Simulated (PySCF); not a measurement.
A PySCF script (with the pyscf-properties extension) for the NMR shieldings of `InChI=1S/C4H5F3SeSi/c1-2-4(5,6)3-8-9-7/h1H,3,9H2`, on a GFN2-xTB geometry:

```python
import basis_set_exchange as bse
import numpy as np
from pyscf import gto, dft
from pyscf.prop import nmr

atoms = """
C    -3.023925    1.193805    0.489881
C    -2.324583    0.228668    0.386974
C    -1.462132   -0.938868    0.266707
F    -1.886733   -1.930345    1.111655
F    -1.561069   -1.476402   -0.983361
C    -0.007020   -0.621693    0.571343
Se    0.662194    0.689006   -0.742704
Si    2.806703    0.734803    0.023536
F     3.034654   -0.647260    0.811592
H    -3.632518    2.044640    0.576212
H     0.582677   -1.536518    0.492792
H     0.071731   -0.205209    1.576213
H     3.007195    1.746261    1.047256
H     3.732147    0.718638   -1.090212
"""
names = dict.fromkeys(["C", "F", "Se", "Si", "H"], "pcSseg-1")
basis = {el: gto.basis.parse(bse.get_basis(n, elements=[el], fmt="nwchem")) for el, n in names.items()}
mol = gto.M(atom=atoms, basis=basis, charge=0, verbose=0)
mf = dft.RKS(mol, xc="PBE0")
mf.grids.level = 2
mf.grids.alignment = dft.numint.BLKSIZE   # the property module wants whole blocks of grid points
mf.conv_tol = 1e-9
mf.kernel()

calc = nmr.RKS(mf)   # GIAO
C = mf.mo_coeff
Co = C[:, mf.mo_occ > 0]
resp = mf.gen_response(singlet=True, hermi=2)
def vind(x):   # induced exchange potential for any number of trial vectors
    d = np.einsum("pi,xij,qj->xpq", C, 2 * x.reshape(-1, C.shape[1], Co.shape[1]), Co, optimize=True)
    return np.einsum("xpq,pi,qj->xij", resp(d - d.transpose(0, 2, 1)), C, Co, optimize=True).ravel()
mo1, _ = nmr.rhf.solve_mo1(calc, with_cphf=vind)
sigma = calc.kernel(mo1)
for i, s in enumerate(sigma):   # ppm
    print("%2d %-2s %9.2f" % (i, mol.atom_pure_symbol(i), np.trace(s) / 3))
```

Task: What does it print?

Result: 
```
 0 C     100.42
 1 C     106.62
 2 C      68.38
 3 F     266.95
 4 F     272.93
 5 C     149.09
 6 Se   1968.40
 7 Si    332.31
 8 F     388.99
 9 H      29.38
10 H      28.25
11 H      28.58
12 H      25.61
13 H      25.74
```

These numbers come from an equivalent density-fitted implementation of the same equations, which agrees with the script to about 0.01 ppm for H and up to a few tenths of a ppm for heavy atoms, so last digits may differ.

Relativistic effects, spin–orbit coupling among them, are left out; they matter for Se and for the light atoms bonded to it.

Size and cost of the density-fitted run: 209 basis functions, 54 s wall time on 1 thread of an Arm Neoverse V1, shared host; peak memory 0.9 GiB.
